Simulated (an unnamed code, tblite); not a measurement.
Isomers of CdB9 (doublet), found by a short tight-binding search and relaxed with PBE-D4/def2-SVP in the unnamed code.

In the def2 sets Cd takes a core potential; there is no spin–orbit coupling. The xTB rows come from tblite.

Other spin states weren't relaxed.

A:

```xyz
10

Cd    3.961   -0.918    1.425
B     1.160   -0.361   -0.617
B    -0.934    0.391    1.496
B     0.571   -0.031    1.236
B    -1.389    0.181   -1.965
B     1.971   -0.456    0.707
B     0.111   -0.194   -1.793
B    -0.785    0.180   -0.282
B    -2.441    0.558   -0.875
B    -2.225    0.649    0.668
```

B:

```xyz
10

Cd   -0.095    2.928   -0.373
B    -0.172    0.687   -0.944
B     1.103   -0.215    1.617
B    -0.300   -0.936   -1.614
B     1.801   -0.253    0.198
B    -0.436   -0.240    1.913
B     1.167   -0.493   -1.220
B    -1.524   -0.499   -0.710
B    -1.602   -0.292    0.847
B     0.058   -0.688    0.287
```

**Question.** Estimate which lies lowest at each level, and how far above it the others are (kcal/mol).

**Answer.** 
```
              level    A     B
           GFN1-xTB  0.0  42.8
           GFN2-xTB  0.0  42.2
   PBE-D4/def2-TZVP  1.9   0.0
r2SCAN-D4/def2-TZVP  1.8   0.0
  PBE0-D4/def2-TZVP  4.8   0.0
```
Point groups (tolerance 0.1 Å): A C2v, B Cs. Lower isomers may exist.

Time and hardware: 10 timed runs behind this (inputs of 10 atoms), on 1 to 6 threads of AMD EPYC. Among them: PBE0-D4/def2-TZVP single point in the unnamed code (2 runs), 22 to 26 s each on 6 threads. The hosts were shared, and the unnamed code was a development build.
